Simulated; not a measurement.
Input (B3LYP-D3(BJ)/def2-TZVP):

Input:
```yaml
crystal:
  periodic: [false, false, false]
  atoms:
    - {symbol: C, position_ang: [-1.24318074, 0.11190052, 0.18825336]}
    - {symbol: C, position_ang: [0.13144642, -0.50424647, 0.14631486]}
    - {symbol: C, position_ang: [1.28276793, 0.23416235, -0.37624661]}
    - {symbol: O, position_ang: [1.11457998, 0.01330940, 0.99488164]}
    - {symbol: H, position_ang: [-1.82075830, -0.31680917, 1.00392352]}
    - {symbol: H, position_ang: [-1.76186906, -0.08056460, -0.74840599]}
    - {symbol: H, position_ang: [-1.16836532, 1.18531145, 0.34269690]}
    - {symbol: H, position_ang: [0.14584460, -1.58901035, 0.05389792]}
    - {symbol: H, position_ang: [1.15078242, 1.25862883, -0.70557064]}
    - {symbol: H, position_ang: [2.10390109, -0.29987840, -0.84131157]}
basis:
  gaussian:
    orbitals: def2-TZVP
hamiltonian:
  xc: b3lyp
  dispersion: d3bj
relax: {f_tol: 0.002, max_steps: 150}
```

End of the output:

```
reference -5256.96612532 eV, -193.1899418057 hartree; 16, 16 occupied and 144, 144 virtual orbitals, 955 factors
relax step   5: F+E_penalty+E_count = -5257.21943694 eV  Δ(F+E_penalty+E_count) = -2.104e-4 eV  max|allowed force component| = 2.140e-2 eV/Å  Δτ_max = 0.0250 Å  (31 SCF iters, accepted)
these checks for a lower state are left out or cut short: starts, cluster_reference, orbital_swaps, neighbouring_geometries, increment
integrals: 0.06 GiB planned
955 factors; their error is unknown
mean field: 0.65 GiB planned
mean field -5256.96595331 eV, -193.1899354847 hartree, gradient 1.7e-5 eV, S^2 0.000000; 0 other end points of the search recorded, 0 dependent functions left out
the calculation of the forces begins
reference -5256.96620381 eV, -193.1899446902 hartree; 16, 16 occupied and 144, 144 virtual orbitals, 955 factors
relax step   6: F+E_penalty+E_count = -5257.21950227 eV  Δ(F+E_penalty+E_count) = -6.534e-5 eV  max|allowed force component| = 3.845e-3 eV/Å  Δτ_max = 0.0026 Å  (32 SCF iters, accepted)
these checks for a lower state are left out or cut short: starts, cluster_reference, orbital_swaps, neighbouring_geometries, increment
integrals: 0.06 GiB planned
955 factors; their error is unknown
mean field: 0.65 GiB planned
mean field -5256.96597700 eV, -193.1899363552 hartree, gradient 1.7e-5 eV, S^2 0.000000; 0 other end points of the search recorded, 0 dependent functions left out
the calculation of the forces begins
reference -5256.96622751 eV, -193.1899455613 hartree; 16, 16 occupied and 144, 144 virtual orbitals, 955 factors
relax step   7: F+E_penalty+E_count = -5257.21950894 eV  Δ(F+E_penalty+E_count) = -6.667e-6 eV  max|allowed force component| = 3.353e-3 eV/Å  Δτ_max = 0.0014 Å  (32 SCF iters, accepted)
these checks for a lower state are left out or cut short: starts, cluster_reference, orbital_swaps, neighbouring_geometries, increment
integrals: 0.06 GiB planned
955 factors; their error is unknown
mean field: 0.66 GiB planned
mean field evaluation 64: about -5256.9660 eV, gradient 3.8e-4 eV
mean field -5256.96598551 eV, -193.1899366681 hartree, gradient 1.7e-5 eV, S^2 0.000000; 0 other end points of the search recorded, 0 dependent functions left out
the calculation of the forces begins
reference -5256.96623603 eV, -193.1899458743 hartree; 16, 16 occupied and 144, 144 virtual orbitals, 955 factors
relax step   8: F+E_penalty+E_count = -5257.21950991 eV  Δ(F+E_penalty+E_count) = -9.680e-7 eV  max|allowed force component| = 7.830e-4 eV/Å  Δτ_max = 0.0003 Å  (32 SCF iters, accepted)
integrals: 0.06 GiB planned
955 factors; their error is unknown
mean field: 0.66 GiB planned
mean field -5256.96598551 eV, -193.1899366681 hartree, gradient 1.7e-5 eV, S^2 0.000000; 1 other end points of the search recorded, 0 dependent functions left out
the calculation of the forces begins
reference -5256.96623603 eV, -193.1899458743 hartree; 16, 16 occupied and 144, 144 virtual orbitals, 955 factors
Total energy: -5257.21976042 eV, -193.1992627240 hartree
Atom 0 at    -1.243020     0.109113     0.184567 Å, force     0.000178     0.000026     0.000446 eV/Å
Atom 1 at     0.124051    -0.505305     0.108628 Å, force    -0.000500     0.000594     0.000230 eV/Å
Atom 2 at     1.290609     0.235998    -0.371482 Å, force     0.000750    -0.000783    -0.000288 eV/Å
Atom 3 at     1.104717    -0.006924     1.026379 Å, force    -0.000381     0.000025     0.000253 eV/Å
Atom 4 at    -1.790489    -0.277268     1.046669 Å, force    -0.000049    -0.000150     0.000061 eV/Å
Atom 5 at    -1.818172    -0.126164    -0.714088 Å, force     0.000129     0.000025    -0.000222 eV/Å
Atom 6 at    -1.172326     1.193084     0.280719 Å, force     0.000018     0.000086    -0.000270 eV/Å
Atom 7 at     0.146462    -1.588291     0.003386 Å, force     0.000324    -0.000068    -0.000082 eV/Å
Atom 8 at     1.170519     1.270900    -0.679400 Å, force    -0.000319     0.000102     0.000209 eV/Å
Atom 9 at     2.122798    -0.292339    -0.826945 Å, force    -0.000149     0.000143    -0.000337 eV/Å
Dipole moment:    -0.182645    -0.038519    -0.368424 e Å
```
